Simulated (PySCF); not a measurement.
This PySCF input asks for the NMR shieldings of SMILES N#[C][Ga-]([C]#N)([C]#N)[C]#N, [C4GaN4]-; the geometry comes from PBE0-D3(BJ)/def2-SVP.

```python
import basis_set_exchange as bse
import numpy as np
from pyscf import gto, dft
from pyscf.prop import nmr

atoms = """
Ga    0.009501   -0.008148    0.001167
C    -0.000056   -0.008388    1.975003
N    -0.000056   -0.008637    3.136447
C     1.874414   -0.012618   -0.643209
N     2.972219   -0.012841   -1.021544
C    -0.906382    1.606536   -0.669754
N    -1.441333    2.556808   -1.069429
C    -0.916992   -1.617473   -0.668171
N    -1.458576   -2.564670   -1.066171
"""
names = {"Ga": "pcSseg-2", "C": "pcSseg-1", "N": "pcSseg-1"}
basis = {el: gto.basis.parse(bse.get_basis(n, elements=[el], fmt="nwchem")) for el, n in names.items()}
mol = gto.M(atom=atoms, basis=basis, charge=-1, verbose=0)
mf = dft.RKS(mol, xc="B3LYP")
mf.grids.level = 2
mf.grids.alignment = dft.numint.BLKSIZE   # the property module wants whole blocks of grid points
mf.conv_tol = 1e-9
mf.kernel()

calc = nmr.RKS(mf)   # GIAO
C = mf.mo_coeff
Co = C[:, mf.mo_occ > 0]
resp = mf.gen_response(singlet=True, hermi=2)
def vind(x):   # induced exchange potential for any number of trial vectors
    d = np.einsum("pi,xij,qj->xpq", C, 2 * x.reshape(-1, C.shape[1], Co.shape[1]), Co, optimize=True)
    return np.einsum("xpq,pi,qj->xij", resp(d - d.transpose(0, 2, 1)), C, Co, optimize=True).ravel()
mo1, _ = nmr.rhf.solve_mo1(calc, with_cphf=vind)
sigma = calc.kernel(mo1)
for i, s in enumerate(sigma):   # ppm
    print("%2d %-2s %9.2f" % (i, mol.atom_pure_symbol(i), np.trace(s) / 3))
```

Question: What are the results?

Answer: 
```
 0 Ga   1635.74
 1 C      49.35
 2 N     -86.72
 3 C      49.34
 4 N     -86.47
 5 C      49.32
 6 N     -86.68
 7 C      49.33
 8 N     -86.67
```

These numbers come from an equivalent density-fitted implementation of the same equations, which agrees with the script to about 0.01 ppm for H and up to a few tenths of a ppm for heavy atoms, so last digits may differ.

Question: Turn these shieldings into chemical shifts. Scale: ⁷¹Ga (σref 1798.95) vs [Ga(H2O)6]3+; ¹³C (σref 179.24) against TMS; ¹⁵N (σref 263.54) against NH3 (reference shieldings calculated alike).

Answer: Averaging equivalent atoms: Ga 0: 163; C 1/3/5/7: 129.9; N 2/4/6/8: 350.2 ppm. Experimental scales use liquid or dissolved standards, which lie at an offset from isolated NH3 (liquid NH3: subtract about 20 ppm). Unscaled 15N shifts of sp2 nitrogen come out 20 to 40 ppm too high even then.

Relativistic effects, spin–orbit coupling among them, are left out; they matter for Ga and for the light atoms bonded to it.

Size and cost of the density-fitted run: 199 basis functions, 19 s wall time on 1 thread of an Intel Xeon 6975P-C, shared host; peak memory 1.1 GiB.
